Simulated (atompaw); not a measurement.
**Mg (Z = 12): PAW (atompaw) pseudisation with PBEsol, non-relativistic reference atom.**

Input for atompaw 4.2.0.5:

```
Mg 12
GGA-PBESOL loggrid 1500 logderivrange -8 5 326
3 3 0 0 0 0
3 1 0
0 0 0
c
v
v
v
v
2
1.70 1.35 1.65 1.15
n
n
y
0.45
y
3
n
custom rrkj gramschmidtortho sinc
3 0.5 troulliermartins
1.15
1.70
0.60
1.65
1.70
1.70
PWSCFOUT
UPFDX 0.0125d0 UPFXMIN -7.d0 UPFZMESH 12.d0
END
```

Command:

```bash
atompaw < Mg.input > Mg.log
```

Output (summary file):

```
Completed calculations for Mg (AE)

 Exchange-correlation type: GGA, Perdew-Burke-Ernzerhof modified (PBEsol)

 Radial integration grid is logarithmic
 r0 =   6.5145318E-04 h =   7.8174382E-03   n =      1500 rmax =   8.0000000E+01

 Non-relativistic calculation

 AEatom converged in  31 iterations
   nz     =  12.00
   delta  =       3.022111266931E-17

 All Electron Orbital energies:
  n  l      occupancy      energy
  1  0      2.0000000E+00 -9.2181428E+01
  2  0      2.0000000E+00 -5.8285493E+00
  3  0      2.0000000E+00 -3.4343534E-01
  2  1      6.0000000E+00 -3.4245238E+00
  3  1      0.0000000E+00 -9.6482303E-02

 Total energy
   Total                    :     -399.03473064012411

 ---
 Completed calculations for Mg (SC)

 Exchange-correlation type: GGA, Perdew-Burke-Ernzerhof modified (PBEsol)

 Radial integration grid is logarithmic
 r0 =   6.5145318E-04 h =   7.8174382E-03   n =      1500 rmax =   8.0000000E+01

 Non-relativistic calculation

 SCatom converged in   1 iterations
   nz     =  12.00
   delta  =       2.987311134925E-17

 Valence Electron Orbital energies:
  n  l      occupancy      energy
   2  0      2.0000000E+00 -5.8285493E+00
   3  0      2.0000000E+00 -3.4343534E-01
   2  1      6.0000000E+00 -3.4245238E+00
   3  1      0.0000000E+00 -9.6482303E-02

 Total energy
   Total                    :     -399.03473063762169
   Valence                  :     -140.22461053888557

 PAW parameters:
       lmax =            2
         rc =    1.7082576261282127
        irc =         1008
   rc_shape =    1.3510066410033652
    rc_vloc =    1.6556473045678199
    rc_core =    1.1553688038296428
   Vloc: Norm-conserving Troullier-Martins with l= 3;e=   5.0000E-01
   Projector type: RRKJ pseudization + Gram-Schmidt ortho.
   Sinc^2 compensation charge shape zeroed at   1.3510E+00

 Number of basis functions     6
 No.   n  nodes  l      Energy         Cp coeff         Occ
  1    2    1    0   -0.5828549E+01  0.1000000E+01  0.2000000E+01
  2    3    2    0   -0.3434353E+00  0.1435186E+01  0.2000000E+01
  3    2    0    1   -0.3424524E+01  0.1000000E+01  0.6000000E+01
  4    3    1    1   -0.9648230E-01  0.1029597E+01  0.0000000E+00
  5  999    0    2    0.4500000E+00  0.1000000E+01  0.0000000E+00
  6  999    1    2    0.3000000E+01 -0.2346823E+00  0.0000000E+00

 Eigenvalues of overlap operator (in the basis of projectors):
    1        4.76153529E-02
    2        5.68733452E-01
    3        2.14244087E+00
    4        2.83061720E+01
    5        4.22058715E+01
    6        9.42363822E+03

 Orbital leakage outside PAW augmentation regions
   orb  is_core?  %out_of_sphere
   1 0    T           0.00
   2 0    F           0.83
   3 0    F          90.64
   2 1    F           1.75
   3 1    F          96.97

 Summary of PAW energies
   Total valence energy     :   -140.22461037910142
   Smooth energy            :     70.56019707033333
   One center               :   -210.78480744943474
   Smooth kinetic           :     89.44839724966519
   Vloc energy              :     -5.25746270637624
   Smooth exch-corr         :    -17.52055287236712
   One-center xc            :    -14.17854478488923
```

The run took about 1 s on one core of a shared server CPU.
